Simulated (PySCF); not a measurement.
**Computed structure and properties of [Gd(ox)]+**

System: [Gd(ox)]+ (singlet in the valence; each metal's 4f electrons, 7 of them, lie in its core potential, out of spins and levels); start: template (C2v). Method: PySCF 2.14.0, RKS PBE0, Gd lcecp-1-SVP with ECP53, O def2-SVP, C def2-SVP; non-relativistic Hamiltonian with scalar-relativistic core potentials where named; density fitting; no spin-orbit coupling.

Input of the relaxation:

```python
mol = gto.M(atom='''
Gd     0.00000     0.00000    -1.15067
O      1.33000    -0.00000     0.93363
O     -1.33000     0.00000     0.93363
C      0.78000    -0.00000     2.08363
C     -0.78000     0.00000     2.08363
O      1.35000    -0.00000     3.18363
O     -1.35000     0.00000     3.18363''',
    basis={'Gd': 'lcecp-1-SVP', 'O': 'def2-SVP', 'C': 'def2-SVP'},
    ecp={'Gd': 'lcecp-1-SVP'},
    charge=1, spin=0)
mf = dft.RKS(mol, xc='PBE0')
mf.grids.atom_grid = (50, 194)  # f atoms: unpruned, at least (60, 302)
mf = mf.density_fit()  # fitting sets: Gd AutoAux, O def2-universal-JKFIT, C def2-universal-JKFIT
mf.conv_tol = 1e-08; mf.max_cycle = 55
mf.kernel(dm0)  # dm0: converged density of the start geometry
# quasi-Newton relaxation in Cartesian coordinates to a largest gradient under 0.00045 Eh/bohr, steps kept in the point group
```

Run from Python with OMP_NUM_THREADS=2; the lines above give its settings. Where DIIS fails, smearing, a level shift and second-order steps follow.
It took 57 s on 2 threads of Arm Neoverse V1, on a shared host, from the converged density of the start.

Course of the relaxation:

```json
{"step": "0", "energy above end (eV)": "3.0823", "largest force component within the symmetry (eV/Å)": "6.712"}
{"step": "1", "energy above end (eV)": "1.4868", "largest force component within the symmetry (eV/Å)": "6.529"}
{"step": "2", "energy above end (eV)": "0.1696", "largest force component within the symmetry (eV/Å)": "2.276"}
{"step": "3", "energy above end (eV)": "0.0472", "largest force component within the symmetry (eV/Å)": "1.195"}
{"step": "4", "energy above end (eV)": "0.0036", "largest force component within the symmetry (eV/Å)": "0.262"}
{"step": "5", "energy above end (eV)": "0.0003", "largest force component within the symmetry (eV/Å)": "0.087"}
{"step": "6", "energy above end (eV)": "0.0000", "largest force component within the symmetry (eV/Å)": "0.029"}
{"step": "7", "energy above end (eV)": "0.0000", "largest force component within the symmetry (eV/Å)": "0.006"}
```

Relaxed geometry (C2v):

```xyz
7

Gd    0.0000    0.0000   -0.7611
O     1.2517    0.0000    0.8173
O    -1.2517    0.0000    0.8173
C     0.7850    0.0000    2.1087
C    -0.7850    0.0000    2.1087
O     1.4487    0.0000    3.0801
O    -1.4487    0.0000    3.0801
```

```csv
contact,Å
Gd1–O2 (ox),2.014
```

On the finer grid (75, 302):

```yaml
HOMO: -12.07 eV
LUMO: -7.98 eV
Dipole_about_the_centre_of_mass: 11.44 D
Set_of_Mulliken_populations_of_Gd1_outside_the_core_potential: s 2.14, p 6.09, d 1.16, f 0.07
D3_BJ_dispersion_energy_not_in_the_energies: -0.162 eV
```

```json
{"atom": "Gd1", "Mulliken (e)": "1.54", "Löwdin (e)": "1.28", "spin (e)": "0.00"}
{"atom": "O2", "Mulliken (e)": "-0.46", "Löwdin (e)": "-0.22", "spin (e)": "0.00"}
{"atom": "O3", "Mulliken (e)": "-0.46", "Löwdin (e)": "-0.22", "spin (e)": "0.00"}
{"atom": "C4", "Mulliken (e)": "0.27", "Löwdin (e)": "0.09", "spin (e)": "0.00"}
{"atom": "C5", "Mulliken (e)": "0.27", "Löwdin (e)": "0.09", "spin (e)": "0.00"}
{"atom": "O6", "Mulliken (e)": "-0.08", "Löwdin (e)": "-0.01", "spin (e)": "0.00"}
{"atom": "O7", "Mulliken (e)": "-0.08", "Löwdin (e)": "-0.01", "spin (e)": "0.00"}
```

The 4f levels lie in the core potential and are missing. Their spin isn't counted.

On the grid (50, 194), as all that follows. Harmonic modes: a minimum; lowest 94 cm⁻¹ (negative: unstable), highest 1982 cm⁻¹, zero-point energy 0.715 eV.

Rigid scan of ox along the line from its metal:

```
distance to the donors' midpoint (Å)  energy (eV)
                                1.28        1.999
                                1.38        0.820
                                1.48        0.188
                                1.58        0.000
                                1.68        0.156
                                1.78        0.569
                                1.88        1.160
                                2.03        2.249
```

One start shape was tried, so this needn't be the lowest isomer.

An lcecp potential fixes the number of 4f electrons, so in runs with it no electron can move into or out of that shell.
